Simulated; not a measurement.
Gas-phase electronic energies from the program, PBE0-D4/def2-TZVP geometries. CBS: MP2 limit from def2 TZ/QZ plus the TZ coupled-cluster correction, frozen cores. DFT in def2-TZVPP. B3LYP here is the variant with VWN-RPA as its local correlation; programs differ in this. def2 core potentials past Kr. For In outer-core shells are correlated without core-valence functions, which leaves a few kJ/mol of doubt a bond. Scalar relativity is left out up to krypton. One conformer a species, not always the lowest.

`C[CH2][ZnH]` + `[OH][InH][F]` → `[CH3][In]([OH])[F]` + `[CH3][ZnH]`  (formal exchange of groups at a C–C bond)

`C[CH2][ZnH]`:

```xyz
9

C     1.111   -0.199    0.159
C    -0.150    0.570   -0.234
Zn   -1.835   -0.389    0.018
H     1.104   -0.483    1.215
H     2.018    0.393   -0.005
H     1.224   -1.122   -0.417
H    -0.092    0.872   -1.287
H    -0.211    1.506    0.333
H    -3.168   -1.148    0.218
```

`[OH][InH][F]`:

Cartesian coordinates in Å:
```
O 0.338 0.786 -1.168
In -0.148 -0.324 0.381
F -1.080 -1.876 -0.328
H 0.808 1.589 -0.934
H 0.081 -0.175 2.049
```

`[CH3][In]([OH])[F]`:

```xyz
8

C    -1.181   -0.525   -0.471
In    0.668    0.449   -0.082
O     1.913    0.550    1.446
F     1.454    1.553   -1.487
H    -1.938   -0.165    0.225
H    -1.480   -0.300   -1.493
H    -1.063   -1.601   -0.346
H     1.627    0.039    2.207
```

`[CH3][ZnH]`:

```xyz
6

C    -0.055    0.692    0.140
Zn    0.095   -1.205   -0.244
H     0.640    1.273   -0.473
H    -1.065    1.055   -0.063
H     0.171    0.900    1.189
H     0.214   -2.715   -0.549
```

Problem. Is it downhill or uphill in electronic energy at CCSD(T)/CBS, and by how much? (Best estimate.)

Solution. The program gave: Downhill: ΔE = -56.1 kJ/mol.

Problem. What do these levels give: PBE-D4, r2SCAN-D4, PBE0-D4, ωB97X-V, ωB97M-V, B2PLYP, PBE0, B3LYP, HF/def2-TZVPP, SCS-MP2/def2-TZVPP, CCSD/def2-TZVPP, HF/def2-QZVPP? (An estimate is asked.)

Solution. The calculation gave: PBE-D4 -50.8, r2SCAN-D4 -52.1, PBE0-D4 -49.5, ωB97X-V -48.7, ωB97M-V -51.1, B2PLYP -55.0, PBE0 -50.3, B3LYP -52.9, HF/def2-TZVPP -45.0, SCS-MP2/def2-TZVPP -55.5, CCSD/def2-TZVPP -52.7, HF/def2-QZVPP -44.9 kJ/mol.

Largest T1 diagnostic among the species: 0.017.

In def2-TZVPP, CCSD(T) changes the Hartree–Fock value by −9.1 kJ/mol (the triples alone add −1.3 kJ/mol) and MP2 changes it by −15.0 kJ/mol.

Wall-clock times of runs on species here (5 to 9 atoms): PBE-D4/def2-TZVPP single point (4 runs), 0.9 to 3 s each on 2 to 4 threads; r2SCAN-D4/def2-TZVPP single point (4 runs), 1.9 to 5.5 s each on 2 to 4 threads; wB97M-V/def2-TZVPP single point (4 runs), 3.4 to 13 s each on 2 to 4 threads; PBE0-D4/def2-TZVP relaxation (4 runs), 3.7 to 24 s each on 2 to 4 threads; MP2/def2-QZVPP single point, 18 s on 2 threads; CCSD(T)/def2-TZVPP single point (2 runs), 11 s to 2.5 min each on 2 threads, plus one NVIDIA H100 GPU for one of the runs. They ran on AMD EPYC 7R13 or Arm Neoverse V2 (where recorded). Some hosts and some GPUs were shared with other jobs. The program was a development build.
